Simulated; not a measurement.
The numbers below are computed, except where a source is named.
Species: Pu23+. Configuration: [Xe] 4f14 5d3.

Level of theory: scalar-relativistic Kohn-Sham, r2SCAN, spin-polarised, spherical densities, finite nucleus; open shells are filled with parallel spins first (spin-orbit coupling, left out, can overturn this in heavy ions); meta-GGA in the generalised Kohn-Sham scheme; Fermi nuclear charge, rms radius 5.8948 fm (a radial shooting solver on a logarithmic mesh with Libxc functionals).

Energy parts (eV):
part                       energy
total                  -798875.69
kinetic                 947775.38
electron-nucleus      -1990026.00
Hartree                 256149.18
exchange-correlation    -12774.25

Orbitals (lengths in bohr, moments of r in powers of bohr; r(max) is where P^2 peaks):
orbital  occ.  eigenvalue (eV)    r(max)  <1/r>
1s up       1        -122868.6  0.007815  127.4
1s down     1        -122868.6  0.007815  127.4
2s up       1        -23653.06   0.04671  30.08
2s down     1        -23651.72   0.04671  30.08
2p up       3        -19608.60   0.04015  24.83
2p down     3        -19607.48   0.04015  24.83
3s up       1        -6435.311    0.1323  11.09
3s down     1        -6435.039    0.1323  11.09
3p up       3        -5314.026    0.1355  9.614
3p down     3        -5313.661    0.1355  9.614
3d up       5        -4369.761    0.1110  8.888
3d down     5        -4368.900    0.1110  8.888
4s up       1        -2062.793    0.2938  4.855
4s down     1        -2061.792    0.2939  4.852
4p up       3        -1693.781    0.3145  4.262
4p down     3        -1692.951    0.3146  4.260
4d up       5        -1331.696    0.3170  3.856
4d down     5        -1330.598    0.3171  3.856
4f up       7        -953.7654    0.2739  3.525
4f down     7        -952.4917    0.2739  3.528
5s up       1        -846.9156    0.5978  2.291
5s down     1        -841.6445    0.5963  2.302
5p up       3        -722.1289    0.6556  2.031
5p down     3        -715.8980    0.6538  2.040
5d up       3        -588.0953    0.7143  1.807
5d down     0        -581.1269    0.7116  1.815

The highest occupied level is 5d up at -588.10 eV. For comparison, the ionisation energy in NIST's Atomic Spectra Database is 605 eV (theoretical). In exact Kohn-Sham theory the highest level is minus the ionisation energy; the functional's error, spin-orbit coupling or QED terms that a run lacks, the filling of open shells and the uncertainty of a tabulated value can all part the two. Summed over all electrons, <r^2> = 10.30 bohr^2, which gives a Langevin (diamagnetic) susceptibility term of -8.16 x 10^-6 cm^3/mol. The spin density at the nucleus is -95.2 e/bohr^3 (1s -1.3, 2s -34.4, 3s 10.0, 4s 49.7, 5s -119.2). The electron density at the nucleus is 8.022e+06 e/bohr^3 (large components only). The density falls to 0.001 e/bohr^3 at r = 1.64 bohr.

Time and hardware: the calculation behind this needed 0.26 s (wall time) on one thread (processor not recorded).
